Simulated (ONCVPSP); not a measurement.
Fr: variants of one ONCV potential

Base potential:

francium, optimised norm-conserving Vanderbilt (ONCV), made with ONCVPSP 4.0.1 (LDA (Perdew-Zunger), fully relativistic). Core [Xe] 4f14 5d10, reference 6s2 6p6 7s1. Waves: 6s+7s: rc 3.25 bohr, ncon 3, nbas 8, qcut 3.3 1/bohr, 2 projectors; 6p: rc 3.05 bohr, ncon 4, nbas 7, qcut 5 1/bohr, 2 projectors, debl 2.1 Ha; d scattering state at 0.37 Ha: rc 3.35 bohr, ncon 3, nbas 7, qcut 2.8 1/bohr, 1 projector. Local part: polynomial inside 2.35 bohr (lpopt 5, dvloc0 -1 Ha). Core correction: none.

Open shells are filled in proportion to 2j + 1.

In the d channel the program set the typed energies aside and used 0.050 Ha (j = l + 1/2; the other j can differ).

All-electron outer shells of the reference configuration (LDA (Perdew-Zunger), scalar-relativistic, ld1.x):

| shell | level (eV) | outermost node (bohr) | outermost maximum (bohr) |
| --- | --- | --- | --- |
| 6s | -28.70 | 0.88 | 1.58 |
| 6p | -12.34 | 1.01 | 1.93 |
| 7s | -2.34 | 2.12 | 4.52 |

Cutoffs, loose and tight: the cutoffs (Ha) at which the residual kinetic energy of the hardest occupied pseudo-wave falls to 1 and 0.1 mHa per electron. They do not see the model core or the augmentation charge, which bear on the density cutoff. Test errors are all-electron minus pseudo excitation energies from the reference, over the configurations 6s2 6p6 7s0; 6s2 6p6 7s0.5; 6s2 6p6 7s0 7p1; 6s1 6p6 7s1. A dash means not determined; rows that change the core or the reference have their own tests.

```csv
change,outcome,"cutoff, loose","cutoff, tight",bound ghosts,GHOST(+) flags above zero,largest test error (meV)
base,"generated, projector energies reset by the program",6.3 Ha,8.2 Ha,none,s,-294
s: qcut 2.1; p: qcut 3.2; d: qcut 1.8,"generated, projector energies reset by the program",3.8 Ha,4.8 Ha,none,p3/2,-204
s: qcut 2.4; p: qcut 3.7; d: qcut 2.1,"generated, projector energies reset by the program",3.9 Ha,5.6 Ha,none,"s, p3/2",-259
s: qcut 2.8; p: qcut 4.2; d: qcut 2.4,"generated, projector energies reset by the program",4.7 Ha,6.7 Ha,none,p3/2,-294
s: qcut 3.1; p: qcut 4.7; d: qcut 2.6,"generated, projector energies reset by the program",5.8 Ha,7.7 Ha,none,s,-299
s: qcut 3.4; p: qcut 5.2; d: qcut 2.9,"generated, projector energies reset by the program",6.6 Ha,8.6 Ha,none,s,-288
s: qcut 3.6; p: qcut 5.5; d: qcut 3.1,"generated, projector energies reset by the program",7.3 Ha,9.4 Ha,none,"s, p3/2",-278
s: qcut 3.9; p: qcut 5.9; d: qcut 3.3,"generated, projector energies reset by the program",8.7 Ha,11 Ha,none,"s, p3/2",-260
s: qcut 4.2; p: qcut 6.4; d: qcut 3.6,"generated, projector energies reset by the program",8.4 Ha,11 Ha,none,"s, p3/2",-224
s: qcut 4.6; p: qcut 7; d: qcut 3.9,"generated, projector energies reset by the program",9.9 Ha,12 Ha,none,p3/2,-183
s: qcut 4.8; p: qcut 7.2; d: qcut 4,"generated, projector energies reset by the program",8.5 Ha,11 Ha,none,"s, p3/2",-91
```

Timing: 9 timed runs behind this took 5.7 to 6.1 s of wall time each (median 6 s), on one thread (processor not recorded).
